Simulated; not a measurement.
`N[CH](O)[InH2]` + H–F → `N[CH](F)[InH2]` + H₂O  (substitution at a C–O bond)

Computed with an electronic-structure code on PBE0-D4/def2-TZVP structures; ΔE is electronic, products minus reactants. CBS: MP2 limit from def2 TZ/QZ plus the TZ coupled-cluster correction, frozen cores. This one scheme is used for every species. DFT in def2-TZVPP. def2 core potentials past Kr. For In outer-core shells are correlated without core-valence functions, which leaves a few kJ/mol of doubt a bond. One conformer a species, not always the lowest.

`N[CH](O)[InH2]`:

Z-matrix (Å, degrees):
```
C
O 1 1.432
In 1 2.184 2 103.9
N 1 1.430 2 115.8 3 -120.6
H 1 1.095 2 109.5 3 117.8
H 2 0.964 1 109.4 3 -169.9
H 3 1.726 1 122.2 2 102.9
H 3 1.731 1 116.7 2 -77.7
H 4 1.012 1 112.1 2 55.5
H 4 1.015 1 113.5 2 -67.9
```

H–F:

Z-matrix (Å, degrees):
```
F
H 1 0.920
```

`N[CH](F)[InH2]`:

Z-matrix (Å, degrees):
```
C
F 1 1.438
In 1 2.188 2 104.2
N 1 1.400 2 112.7 3 122.2
H 1 1.091 2 104.2 3 -119.4
H 3 1.722 1 122.2 2 -96.9
H 3 1.730 1 115.3 2 82.0
H 4 1.013 1 114.1 2 62.1
H 4 1.010 1 114.1 2 -65.5
```

H₂O:

```xyz
3

O    -0.348    0.153    0.084
H     0.473    0.623   -0.075
H    -0.125   -0.776   -0.009
```

CCSD(T)/CBS gives -10.7 kJ/mol.

Q: Another level gave -10.6 kJ/mol. Which?
A. CCSD(T)/def2-TZVPP
B. MP2/def2-TZVPP
C. r2SCANh/def2-TZVPP
D. revPBE-D4/def2-TZVPP

A: A. CCSD(T)/def2-TZVPP -10.6, MP2/def2-TZVPP -6.0, r2SCANh -19.9, revPBE-D4 -15.9 kJ/mol.

Largest T1 diagnostic among the species: 0.014.

In def2-TZVPP, CCSD(T) changes the Hartree–Fock value by +10.4 kJ/mol (the triples alone add +0.7 kJ/mol) and MP2 changes it by +15.0 kJ/mol. Leaving LDA and LC-ωPBE aside and taking each functional with its dispersion term where it has one, the values, not all of them listed here, spread over 10.6 kJ/mol, from B97M-V to PBE-QIDH. LDA lies +5.6 kJ/mol from PBE without D4. From PBE to PBE0 (25 % exact exchange), in def2-TZVPP and without D4, ΔE moves by +3.6 kJ/mol.

CCSD(T)/CBS has its own doubt, a few kJ/mol and more with outer-core shells, so smaller differences from it don't rank the levels.

Wall times of runs on species here (2 to 10 atoms): revPBE-D4/def2-TZVPP single point (4 runs), 0.15 to 2.3 s each on 2 to 4 threads; PBE-D4/def2-TZVPP single point (4 runs), 0.2 to 2.9 s each on 2 to 4 threads; LC-wPBE/def2-TZVPP single point (2 runs), 2.1 to 2.6 s each on 4 threads; B97M-V/def2-TZVPP single point (4 runs), 0.45 to 8 s each on 2 to 4 threads; PBE0-D4/def2-TZVP vibrational analysis (4 runs), 0.8 s to 2.4 min each on 2 to 4 threads; CCSD(T)/def2-TZVPP single point (4 runs), 0.25 s to 2.1 min each on 2 to 4 threads. They ran on AMD EPYC 7R13 or Arm Neoverse V1 (where recorded). Some hosts were shared, and the program was a development build.
